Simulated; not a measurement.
Ds, configuration [Rn] 5f14 6d9 7s1 (a chosen configuration; the ground configuration is not known). Method: Dirac Kohn-Sham, exchange-only PBE, spin-unpolarised, spherical densities, point nucleus; open shells fill j = l - 1/2 first; computed with a radial shooting solver on a logarithmic mesh with Libxc functionals.

Unscreened Slater integrals over Kohn-Sham orbitals (eV). Large and small components are both included.

\begin{tabular}{lr}
integral & value \\ \hline
F0(6d5/2,6d5/2) & 12.025 \\
F2(6d5/2,6d5/2) & 6.1331 \\
F4(6d5/2,6d5/2) & 4.0182 \\
F0(6d5/2,6d3/2) & 12.638 \\
F2(6d5/2,6d3/2) & 6.4613 \\
G2(6d5/2,6d3/2) & 6.4204 \\
G4(6d5/2,6d3/2) & 4.2271 \\
F0(6d5/2,7s1/2) & 10.168 \\
G2(6d5/2,7s1/2) & 3.9502 \\
F0(6d5/2,6p3/2) & 14.342 \\
F2(6d5/2,6p3/2) & 6.7371 \\
G1(6d5/2,6p3/2) & 7.5455 \\
G3(6d5/2,6p3/2) & 4.7005 \\
F0(6d3/2,6d3/2) & 13.347 \\
F2(6d3/2,6d3/2) & 6.9147 \\
F0(6d3/2,7s1/2) & 10.501 \\
G2(6d3/2,7s1/2) & 3.5510 \\
F0(6d3/2,6p3/2) & 15.394 \\
F2(6d3/2,6p3/2) & 7.6256 \\
G1(6d3/2,6p3/2) & 9.0520 \\
G3(6d3/2,6p3/2) & 5.6359 \\
F0(7s1/2,7s1/2) & 9.1658 \\
F0(7s1/2,6p3/2) & 11.276 \\
G1(7s1/2,6p3/2) & 1.5560 \\
F0(6p3/2,6p3/2) & 18.837 \\
F2(6p3/2,6p3/2) & 10.298 \\
\end{tabular}

The run behind this took 0.3 s of wall time on one thread (processor not recorded).
